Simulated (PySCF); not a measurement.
Trends in electronic spectra. Computed with TDDFT CAM-B3LYP/def2-SVPD, vertical, gas phase, core orbitals frozen in the response (PySCF 2.14.0, density-fitted response routines). Geometries: GFN2-xTB; one conformer of each isolated species. Triplets are in the Tamm–Dancoff approximation. 'Strongest' means the level of largest summed f among the lowest 8 singlets; it needn't be the same kind of state in each.

Problem. Rank by computed lowest singlet excitation energy, lowest first.
A. `C=CO[C@@H](F)C(F)=C(F)F`
B. `O=C(CO[SiH3])O[SiH3]`
C. `C1(C#CC#CC)CC1`
D. `c1cnnnc1C=O`
E. `F[SiH2][C@H](NC)[SiH3]`
F. `[C-]#[N+]C#C`
G. `C#CC#CC(=C)CC`
H. `O=C(F)[C@@H]1C[C@H]1C(F)(F)F`

Solution. D (3.18 eV), G (4.34 eV), C (4.59 eV), F (5.36 eV), E (5.57 eV), B (5.87 eV), H (6.10 eV), A (6.61 eV).

```
                      SMILES  S1 (eV)  HOMO (eV)  α (au)  T1 (eV)  strongest (eV)           S1 mainly
                 O=Cc1ccnnn1     3.18      -8.99    66.2     2.52            6.20           H→L (93%)
               C#CC#CC(=C)CC     4.34      -7.97   105.2     3.05            6.27         H-1→L (87%)
                CC#CC#CC1CC1     4.59      -7.67   103.5     3.87            7.18           H→L (85%)
                [C-]#[N+]C#C     5.36     -10.03    40.7     4.43            8.61  H-1/H→L/L+1 (≥89%)
      CN[C@H]([SiH3])[SiH2]F     5.57      -7.77    85.8     5.38            7.16           H→L (93%)
        O=C(CO[SiH3])O[SiH3]     5.87      -9.69    84.8     5.38            8.25         H→L+1 (67%)
O=C(F)[C@@H]1C[C@H]1C(F)(F)F     6.10     -11.09    61.9     5.57            8.03           H→L (94%)
     C=CO[C@@H](F)C(F)=C(F)F     6.61      -9.01    67.0     4.26            7.27           H→L (94%)
```

H and L stand for HOMO and LUMO. A slash joins orbitals within 0.01 eV of each other, whose weights are summed (≥ marks a lower bound).

- `O=Cc1ccnnn1`: Löwdin shares by element: HOMO nitrogen 85%, carbon 5% or more; LUMO carbon 34% or more, oxygen 17%, nitrogen 15% or more (atoms not listed hold the other 34%).
- `C#CC#CC(=C)CC`: Löwdin shares by element: HOMO carbon 68% or more (atoms not listed hold the other 32%); LUMO carbon 62% or more (atoms not listed hold the other 38%).
- `CC#CC#CC1CC1`: Löwdin shares by element: HOMO carbon 77% or more (atoms not listed hold the other 23%); LUMO carbon 64% or more (atoms not listed hold the other 36%).
- `[C-]#[N+]C#C`: Löwdin shares by element: HOMO (one of a set within 0.03 eV) carbon 80%, nitrogen 17%; LUMO (one of a set within 0.03 eV) carbon 72%, nitrogen 22%.
- `CN[C@H]([SiH3])[SiH2]F`: Löwdin shares by element: HOMO nitrogen 51%, carbon 22%, silicon 7% or more (atoms not listed hold the other 20%); LUMO silicon 47%, hydrogen 20% or more (atoms not listed hold the other 32%).
- `O=C(CO[SiH3])O[SiH3]`: Löwdin shares by element: HOMO oxygen 76%, carbon 9% or more; LUMO silicon 33%, carbon 18% (atoms not listed hold the other 49%).
- `O=C(F)[C@@H]1C[C@H]1C(F)(F)F`: Löwdin shares by element: HOMO oxygen 66%, carbon 19% or more, fluorine 11% or more; LUMO carbon 44% or more, oxygen 27%, fluorine 10% or more (atoms not listed hold the other 19%).
- `C=CO[C@@H](F)C(F)=C(F)F`: Löwdin shares by element: HOMO carbon 62% or more, oxygen 23%; LUMO carbon 59% or more, fluorine 8% or more (atoms not listed hold the other 33%).

Cost: 8 timed runs behind this (TDDFT CAM-B3LYP/def2-SVPD; inputs of 5 to 16 atoms) needed 3.9 s to 2.3 min of wall time each (median 60 s), on one thread of various Arm Neoverse and Intel Xeon processors (where recorded). Some hosts were shared, so the times are rough.
